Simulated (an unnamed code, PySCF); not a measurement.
Complex: hydrogen isocyanide (SMILES [C-]#[NH+]) (first 3 atoms) with hydrogen isocyanide (SMILES [C-]#[NH+]); geometry from B3LYP-D3(BJ)/def2-TZVP.
(charge 0, multiplicity 1):
```xyz
6

C     -0.217     0.394    -1.131
N     -0.116     0.330     0.026
H     -0.028     0.275     1.036
C      0.149     0.164     3.079
N      0.249     0.101     4.231
H      0.336     0.048     5.225
```

Monomers are frozen at their geometry in the pair; levels with a basis set take the counterpoise correction. Rows marked so take none.

Frozen-core correlation. CBS: X⁻³ extrapolation of the correlation energy, Hartree–Fock from the larger set. Rows in 6-311+G** carry no dispersion term and start afresh at each structure.

The values were computed with the unnamed code; PySCF for 6-311+G** rows, the dispersion terms. Values without a source in brackets are computed.

Problem. What is the computed interaction energy (B3LYP/6-311+G** (no counterpoise))?

Solution. -6.8 kcal/mol
